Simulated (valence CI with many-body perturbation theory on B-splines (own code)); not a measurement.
## Fl31+: magnetic and hyperfine properties of the levels

Calculated by relativistic CI+MBPT: five valence electrons over a frozen Dirac-Fock core [Xe] 4f14 5d10, radial functions for each j: 7 s, 7 p, 7 d, 7 f, 4 g, 2 h, with the one-electron correlation potential Σ1 (screened to all orders), the two-electron term Σ2, the three-electron term Σ3, Breit, model QED; selected single and double excitations, second order for the rest, scaled by the run's own slope (own B-spline code, finite nucleus).

No measured spectrum was set against this ion. As an estimate, large intervals hold to a few tenths of a per cent, small ones and those within an open d or f shell to about a per cent. Among the levels kept, up to 1100 cm⁻¹ of a level comes from second order outside the variational space, and about a tenth of that is noise between levels of different J, which matters for small intervals. The start configuration was taken from a lighter ion of the sequence.

A/g_I is the dipole constant over the nuclear g factor μ/I (μ in nuclear magnetons, uniformly magnetised nucleus), B/Q the quadrupole constant per barn. Both hold the static response of the core; the bare values leave it out. Large factors of s and p1/2 electrons are usually good to 5 to 10 %; those of open d and f shells near neutrality can be off by tens of per cent, and small factors of p3/2, d and f electrons come from cancelling terms and can be off by a factor of two or in sign, in half-filled shells by more. B is blank for J = 1/2, where it vanishes, and for nearly pure S terms. Energies count from the lowest level.

Levels are named by their leading jj configuration (3d3/2^4 stands for four electrons in 3d with j = 3/2), which in mixed levels can hold well under half, so a name can repeat and another be missing. Letters in brackets count levels of one name in rising energy.

```
                        Level  E (eV)       g  A/g_I (MHz)  A/g_I bare  B/Q (MHz/b)  B/Q bare
              (5f5/2^5) J=5/2   0.000   0.738         8240        6640        -8270     -6280
           (5f5/2^4 6s) J=7/2   6.764   0.600      -249000     -238000        -5580     -4240
    (5f5/2^4 5f7/2) J=7/2 [a]   7.400   0.968         4510        4670        -6820     -5240
    (5f5/2^4 5f7/2) J=5/2 [a]   8.061   0.917         5280        5450        -5090     -3580
    (5f5/2^4 5f7/2) J=3/2 [a]   8.476   0.848         6240        6370        -2600     -1680
           (5f5/2^4 6s) J=9/2   8.517   0.937       232000      222000        -6280     -4800
        (5f5/2^4 5f7/2) J=1/2   9.360  -0.110        21700       14100                       
           (5f5/2^4 6s) J=3/2   9.966   0.581      -437000     -416000         4010      3140
    (5f5/2^4 5f7/2) J=9/2 [a]  10.136   1.009         3790        4660        -3470     -2820
       (5f5/2^4 5f7/2) J=15/2  10.179   0.993         4030        4900         2590      1160
           (5f5/2^4 6s) J=5/2  10.605   1.148       440000      421000         5280      4120
   (5f5/2^4 5f7/2) J=11/2 [a]  10.896   1.007         3780        4770         -610      -781
       (5f5/2^4 5f7/2) J=13/2  11.302   0.998         3930        4870         -281      -729
    (5f5/2^4 5f7/2) J=7/2 [b]  11.648   1.092         2470        4120          450       207
    (5f5/2^4 5f7/2) J=9/2 [b]  12.924   1.099         2320        4180         5970      4160
    (5f5/2^4 5f7/2) J=5/2 [b]  13.714   1.276         -307        3010         1190       617
   (5f5/2^4 5f7/2) J=11/2 [b]  14.374   1.121         2060        4270        11100      7730
    (5f5/2^4 5f7/2) J=3/2 [b]  14.829   1.538        -4970        41.0         4760      3260
(5f5/2^3 5f7/2 6s) J=11/2 [a]  15.178   1.043       141000      135000        -3510     -2850
 (5f5/2^3 5f7/2 6s) J=9/2 [a]  15.310   0.921       -81900      -77300        -4140     -3220
           (5f5/2^4 6s) J=1/2  15.969   2.431      2140000     2050000                       
 (5f5/2^3 5f7/2 6s) J=1/2 [a]  16.240  -0.363      -725000     -694000                       
 (5f5/2^3 5f7/2 6s) J=7/2 [a]  16.530   0.930      -122000     -115000        -5950     -4450
  (5f5/2^3 5f7/2^2) J=9/2 [a]  16.719   1.011         3810        4130        -5170     -3890
 (5f5/2^3 5f7/2 6s) J=3/2 [a]  17.001   0.766        31900       30300        -3810     -2710
  (5f5/2^3 5f7/2^2) J=5/2 [a]  17.033   0.911         5340        5560        -5870     -4230
 (5f5/2^3 5f7/2 6s) J=5/2 [a]  17.379   0.897       -56800      -53300        -4740     -3360
(5f5/2^3 5f7/2 6s) J=13/2 [a]  17.386   1.030        53000       51700         1960      1120
  (5f5/2^3 5f7/2^2) J=3/2 [a]  17.692   0.748         7820        6420          213      22.8
 (5f5/2^3 5f7/2^2) J=11/2 [a]  17.795   1.042         3280        4170        -3790     -2950
 (5f5/2^3 5f7/2^2) J=15/2 [a]  17.810   1.066         2860        4320        -1030     -1350
 (5f5/2^3 5f7/2 6s) J=9/2 [b]  17.913   1.010       152000      145000        -6290     -4670
  (5f5/2^3 5f7/2^2) J=7/2 [a]  17.977   1.034         3500        3870          178       139
  (5f5/2^3 5f7/2^2) J=1/2 [a]  18.072   0.233        16100       13600                       
(5f5/2^3 5f7/2 6s) J=15/2 [a]  18.159   1.033        52000       50800         6750      4540
 (5f5/2^3 5f7/2 6s) J=7/2 [b]  18.178   1.276       288000      276000         7340      5310
 (5f5/2^3 5f7/2^2) J=13/2 [a]  18.227   1.054         3060        4280        -2750     -2340
 (5f5/2^3 5f7/2 6s) J=5/2 [b]  18.466   1.427       235000      226000         -103      -552
(5f5/2^3 5f7/2 6s) J=11/2 [b]  18.492   0.899       -99400      -94100         -322      -385
         (5f5/2^3 6s^2) J=9/2  18.625   0.838         4880        5370          695       595
```

The calculation behind this took 20 min of wall time on one thread of Intel Xeon at 2.3 GHz. The host was shared with other jobs, which can slow a run.
